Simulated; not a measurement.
# A barrier at the coupled-cluster level

Start structure (CH6O2SSi, closed shell), relaxed at PBE0-D4/def2-TZVP:

```xyz
11
angstrom
H -0.7113 -1.2288 -0.5725
O -0.8696 -0.4874 0.0847
C 0.1938 0.2681 0.2122
Si -0.0508 1.6977 1.4468
S 1.6210 0.0602 -0.5765
H 0.7388 -1.8314 -1.6481
O -0.1101 -2.3153 -1.6511
H -1.1860 2.5297 0.9722
H 1.1932 2.4925 1.5198
H -0.3891 1.1141 2.7697
H -0.4299 -2.2995 -2.5573
```

The step: CH₄OSSi ([OH][C]([SiH3])[S]) + H₂O → CH₄OSSi ([O][C]([SiH3])[SH]) + H₂O; bonds formed: H1–O7, S5–H6; bonds broken: H1–O2, H6–O7. Computed with an electronic-structure code (basis: def2-TZVPP and def2-QZVPP); correlated methods freeze the cores. Extrapolation: Hartree–Fock as exp(−7.88 √X), correlation as X^−2.97. Energies below are by CCSD(T) at an estimated basis limit (MP2 extrapolated from triple and quadruple zeta, plus CCSD(T) − MP2 in triple zeta).

(1) What are the electronic barrier and the energy of the step, from the start structure to the end structure? (To be estimated.)

The T1 diagnostic stays at or below 0.018.

## Answers

(1) The calculation gives: Barrier 63.6 kJ/mol; step energy 12.3 kJ/mol (uphill); reverse barrier, their difference, 51.3 kJ/mol. Barrier and step energy count from the start structure, the reverse barrier from the end structure.

The saddle point: One imaginary mode of 1027i cm⁻¹.
```csv
pair,start (Å),saddle (Å),end (Å)
H1–O7,1.64,1.08,0.97
S5–H6,2.35,1.67,1.36
H1–O2,1.00,1.39,1.91
H6–O7,0.98,1.19,1.98
```

Zero-point energy (harmonic, PBE0-D4): ZPE is 187.4 kJ/mol at the start and 172.4 kJ/mol at the saddle, so the barrier goes from 63.6 to 48.5 kJ/mol.

Labels in which every atom is bracketed show which atoms are joined, not bond orders.

For scale, one of the runs: CCSD(T)/def2-TZVPP, 261 basis functions, launched by `dft run in.yaml --threads 8 --pin off --events-out ev --progress --plain --max-ram 19148MiB`. The run took 89 s on 8 CPU threads of an AMD EPYC 7R43 (shared host), with 6.2 GiB of host memory at its peak.
